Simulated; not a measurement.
`C/C=C(\F)CF` + `[CH3][GeH2][F]` → `FC[CH2][GeH2][F]` + `C/C=C\F`  (formal exchange of groups at a C–C bond)

Isolated molecules relaxed with PBE0-D4/def2-TZVP; ΔE leaves out vibrations. CCSD(T)/CBS adds triple-zeta CCSD(T) − MP2 to the extrapolated MP2 energy (def2 sets, frozen cores). Double bonds are as drawn, so ΔE can hold a change between cis and trans. For Ge outer-core shells are correlated without core-valence functions, which leaves a few kJ/mol of doubt a bond. Scalar relativity is left out up to krypton. Each species was taken in one conformer, which may not be the lowest.

`C/C=C(\F)CF`:

```xyz
12

C    -0.135    1.943   -0.227
C    -0.178    0.570    0.345
C     0.157   -0.534   -0.294
F     0.585   -0.517   -1.573
C     0.140   -1.935    0.213
F    -0.292   -1.981    1.514
H     0.215    1.938   -1.259
H    -1.127    2.405   -0.204
H     0.527    2.587    0.358
H    -0.508    0.436    1.369
H    -0.529   -2.548   -0.402
H     1.146   -2.365    0.160
```

`[CH3][GeH2][F]`:

Cartesian coordinates in Å:
```
C -0.234 0.885 0.504
Ge 0.260 -0.698 -0.496
F -0.555 -2.041 0.271
H 0.247 1.767 0.077
H 0.080 0.781 1.543
H -1.315 1.023 0.471
H 1.760 -1.029 -0.418
H -0.243 -0.687 -1.949
```

`FC[CH2][GeH2][F]`:

Cartesian coordinates in Å:
```
F -0.026 -1.202 -2.316
C -0.099 -0.180 -1.383
C 0.162 -0.720 -0.002
Ge 0.087 0.661 1.369
F -1.510 1.363 1.254
H -1.097 0.262 -1.457
H 0.642 0.573 -1.669
H -0.577 -1.484 0.252
H 1.151 -1.187 0.042
H 1.064 1.821 1.120
H 0.204 0.093 2.790
```

`C/C=C\F`:

```xyz
9

C    -1.120   -0.067   -0.219
C     0.159    0.326    0.433
C     1.364   -0.073    0.070
F     1.566   -0.905   -0.963
H    -1.784   -0.563    0.495
H    -1.653    0.812   -0.592
H    -0.949   -0.745   -1.055
H     0.125    0.999    1.284
H     2.292    0.217    0.548
```

```tsv
species	MP2/def2-TZVPP energy (Eh)
`C/C=C(\F)CF`	-355.11689
`[CH3][GeH2][F]`	-2216.38120
`FC[CH2][GeH2][F]`	-2354.73146
`C/C=C\F`	-216.76112
```

Question: Work out ΔE.

Answer: ΔE = (-2354.73146) + (-216.76112) − (-355.11689) − (-2216.38120) = 0.00551 Eh = +14.5 kJ/mol. CCSD(T)/CBS gives +12.8 kJ/mol.

Largest T1 diagnostic among the species: 0.011.

In def2-TZVPP, CCSD(T) changes the Hartree–Fock value by −3.1 kJ/mol (the triples alone add −0.2 kJ/mol) and MP2 changes it by −3.1 kJ/mol.

Wall-clock times of runs on species here (8 to 12 atoms): PBE0-D4/def2-TZVPP single point (4 runs), 2.1 to 4.9 s each; PBE0-D4/def2-TZVP relaxation (4 runs), 12 to 33 s each; PBE0-D4/def2-TZVP vibrational analysis (2 runs), 66 s to 4.8 min each; CCSD(T)/def2-TZVPP single point (4 runs), 52 s to 8.4 min each. They ran on 2 to 4 threads of Arm Neoverse V1 (where recorded). Some hosts were shared with other jobs. The program was a development build.
